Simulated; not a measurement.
Born–Oppenheimer molecular dynamics of F3GeHO (6 atoms, charge 0, multiplicity 1). It goes on from the last frame of an earlier run, with new velocities.

Method: RKS PBE/def2-SVP.

```
ensemble        : NVT, Nosé–Hoover chain
time step       : 0.5 fs
steps asked     : 100
set temperature : 1000 K
thermostat      : time constant 20 fs, chain length 3
seed            : 836197
```

Frames 1 fs apart, positions in Å, forces in eV/Å.

Velocities at 25.0 fs (Å/ps):

```
Ge -0.16 -1.20 -1.97
O -4.14 8.63 -0.83
H -19.02 -7.35 7.05
F 1.15 1.33 -2.04
F 2.59 -10.21 8.85
F 1.36 6.58 1.03
```

```xyz
6
Properties=species:S:1:pos:R:3:forces:R:3 time_fs=25.0 energy_less_start_eV=0.312 T=696
Ge 0.022 -0.048 -0.023 -1.09 0.40 1.89
O -0.317 0.162 1.733 0.47 0.64 -1.34
H -0.202 -0.578 2.321 0.27 -1.15 0.56
F 1.637 0.063 -0.648 -0.26 -0.34 0.06
F -0.739 1.467 -0.365 0.02 -0.14 -0.92
F -0.838 -1.501 -0.507 0.59 0.59 -0.26
6
Properties=species:S:1:pos:R:3:forces:R:3 time_fs=26.0 energy_less_start_eV=0.315 T=731
Ge 0.021 -0.049 -0.025 -0.83 0.31 2.06
O -0.321 0.170 1.732 0.63 -0.27 -0.64
H -0.220 -0.590 2.330 0.14 -0.28 -0.12
F 1.638 0.064 -0.650 -0.30 -0.35 0.07
F -0.736 1.457 -0.357 -0.13 0.19 -1.05
F -0.837 -1.494 -0.506 0.49 0.40 -0.32
6
Properties=species:S:1:pos:R:3:forces:R:3 time_fs=27.0 energy_less_start_eV=0.347 T=714
Ge 0.021 -0.050 -0.026 -0.54 0.22 2.22
O -0.325 0.179 1.730 0.74 -1.17 0.05
H -0.237 -0.605 2.338 0.05 0.57 -0.77
F 1.639 0.065 -0.652 -0.33 -0.36 0.08
F -0.733 1.446 -0.348 -0.30 0.54 -1.18
F -0.835 -1.487 -0.505 0.38 0.20 -0.39
6
Properties=species:S:1:pos:R:3:forces:R:3 time_fs=28.0 energy_less_start_eV=0.394 T=666
Ge 0.021 -0.051 -0.028 -0.23 0.13 2.37
O -0.329 0.188 1.728 0.79 -1.73 0.45
H -0.255 -0.616 2.339 0.02 1.07 -1.11
F 1.639 0.066 -0.654 -0.36 -0.36 0.09
F -0.731 1.436 -0.340 -0.48 0.92 -1.32
F -0.833 -1.479 -0.505 0.26 -0.02 -0.47
6
Properties=species:S:1:pos:R:3:forces:R:3 time_fs=29.0 energy_less_start_eV=0.430 T=639
Ge 0.020 -0.052 -0.029 0.09 0.07 2.52
O -0.332 0.196 1.727 0.79 -1.85 0.47
H -0.272 -0.616 2.330 0.04 1.12 -1.08
F 1.640 0.067 -0.657 -0.40 -0.37 0.10
F -0.729 1.425 -0.333 -0.66 1.30 -1.46
F -0.830 -1.471 -0.504 0.13 -0.26 -0.54
6
Properties=species:S:1:pos:R:3:forces:R:3 time_fs=30.0 energy_less_start_eV=0.453 T=639
Ge 0.020 -0.054 -0.030 0.42 0.03 2.66
O -0.334 0.203 1.726 0.78 -1.51 0.13
H -0.290 -0.606 2.310 0.08 0.69 -0.69
F 1.641 0.068 -0.659 -0.43 -0.38 0.12
F -0.726 1.415 -0.325 -0.84 1.68 -1.60
F -0.828 -1.463 -0.504 0.00 -0.51 -0.62
6
Properties=species:S:1:pos:R:3:forces:R:3 time_fs=31.0 energy_less_start_eV=0.487 T=614
Ge 0.019 -0.055 -0.030 0.74 0.02 2.78
O -0.337 0.209 1.724 0.76 -0.75 -0.50
H -0.308 -0.589 2.283 0.12 -0.17 0.02
F 1.641 0.068 -0.661 -0.47 -0.39 0.14
F -0.725 1.405 -0.319 -1.01 2.05 -1.74
F -0.825 -1.455 -0.504 -0.14 -0.76 -0.69
6
Properties=species:S:1:pos:R:3:forces:R:3 time_fs=32.0 energy_less_start_eV=0.553 T=527
Ge 0.019 -0.056 -0.030 1.05 0.04 2.88
O -0.339 0.215 1.723 0.78 0.15 -1.18
H -0.325 -0.573 2.255 0.13 -1.17 0.78
F 1.641 0.068 -0.663 -0.49 -0.40 0.15
F -0.723 1.396 -0.313 -1.18 2.40 -1.87
F -0.823 -1.448 -0.505 -0.29 -1.02 -0.77
6
Properties=species:S:1:pos:R:3:forces:R:3 time_fs=33.0 energy_less_start_eV=0.620 T=433
Ge 0.019 -0.058 -0.030 1.35 0.08 2.94
O -0.340 0.221 1.721 0.82 0.55 -1.43
H -0.342 -0.568 2.233 0.10 -1.66 1.15
F 1.641 0.068 -0.665 -0.51 -0.41 0.17
F -0.723 1.388 -0.308 -1.32 2.71 -1.99
F -0.820 -1.440 -0.506 -0.43 -1.27 -0.84
6
Properties=species:S:1:pos:R:3:forces:R:3 time_fs=34.0 energy_less_start_eV=0.651 T=400
Ge 0.019 -0.059 -0.029 1.63 0.14 2.97
O -0.341 0.228 1.718 0.84 -0.01 -1.00
H -0.358 -0.578 2.221 0.07 -1.16 0.87
F 1.640 0.068 -0.667 -0.52 -0.42 0.18
F -0.722 1.381 -0.303 -1.45 2.97 -2.09
F -0.818 -1.433 -0.507 -0.57 -1.52 -0.92
6
Properties=species:S:1:pos:R:3:forces:R:3 time_fs=35.0 energy_less_start_eV=0.674 T=380
Ge 0.019 -0.060 -0.028 1.85 0.23 2.95
O -0.342 0.235 1.714 0.82 -1.17 -0.18
H -0.374 -0.600 2.218 0.09 -0.06 0.21
F 1.640 0.068 -0.670 -0.53 -0.42 0.18
F -0.723 1.376 -0.300 -1.54 3.17 -2.18
F -0.816 -1.426 -0.509 -0.70 -1.75 -0.99
6
Properties=species:S:1:pos:R:3:forces:R:3 time_fs=36.0 energy_less_start_eV=0.720 T=316
Ge 0.019 -0.062 -0.027 2.02 0.35 2.90
O -0.342 0.242 1.709 0.75 -2.23 0.56
H -0.389 -0.622 2.216 0.15 0.96 -0.36
F 1.639 0.067 -0.672 -0.52 -0.42 0.19
F -0.725 1.372 -0.297 -1.58 3.28 -2.24
F -0.814 -1.420 -0.511 -0.81 -1.94 -1.05
```

Of the whole run (50 fs, mean temperature of the second half 656 K): The conserved energy stayed within 0.28 meV per atom of its start (net change 0.11 meV per atom), so the integration is sound. The mean temperature of the second half is 34 % below the set value. A run of 0.05 ps of so small a system gives no equilibrium averages.

Run time: 4.1 min on 1 thread of Arm Neoverse V1 (shared host), peak memory 0.12 GiB.
